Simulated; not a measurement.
`O=C=NB(F)F` + `C[SeH]` → `C[Se]B(F)F` + `N=C=O`  (ligand exchange at a B–N bond)

Gas-phase electronic energies from the program, PBE0-D4/def2-TZVP geometries. CCSD(T)/CBS adds triple-zeta CCSD(T) − MP2 to the extrapolated MP2 energy (def2 sets, frozen cores). This one scheme is used for every species. Functionals use def2-TZVPP. For Se outer-core shells are correlated without core-valence functions, which leaves a few kJ/mol of doubt a bond. Scalar relativity is left out up to krypton. One conformer a species, not always the lowest.

| level | ΔE (kcal/mol) |
| --- | --- |
| LDA (SPW92) | 8.4 |
| revPBE | 7.9 |
| CCSD(T)/def2-SVP | 12.9 |
| MP2/def2-QZVPP | 8.4 |

Q: What does CCSD(T)/CBS give? (Estimate.)

A: the program gave: +8.5 kcal/mol. The listed levels differ from it by -0.1, -0.6, 4.4, -0.1 kcal/mol.

Largest T1 diagnostic among the species: 0.018.

The D4 term adds −0.8 kcal/mol with B3LYP and −0.4 kcal/mol with PBE0; it sums over pairs of atoms, weighted by their polarisabilities, and B3LYP, whose exchange is more repulsive, gets the larger term. From BLYP to BHLYP (50 % exact exchange), in def2-TZVPP and without D4, ΔE moves by +2.5 kcal/mol. At CCSD(T), def2-SVP lies +4.4 kcal/mol from the extrapolated value and def2-TZVPP +0.7 kcal/mol.

B3LYP here is the variant with VWN-RPA as its local correlation; programs differ in this.

CCSD(T)/CBS has its own doubt, a few kJ/mol and more with outer-core shells, so smaller differences from it don't rank the levels.

Wall times of runs on species here (4 to 8 atoms): PBE0-D4/def2-TZVPP single point (4 runs), 1.1 to 2.4 s each on 2 to 4 threads; MP2/def2-QZVPP single point (3 runs), 9.5 to 17 s each on 2 to 4 threads; CCSD(T)/def2-QZVPP single point, 28 s on 2 threads; PBE0-D4/def2-TZVP vibrational analysis (4 runs), 16 s to 1.8 min each on 2 to 4 threads. The processor was Arm Neoverse V1 (where recorded). Some hosts were shared with other jobs. The program was a development build.
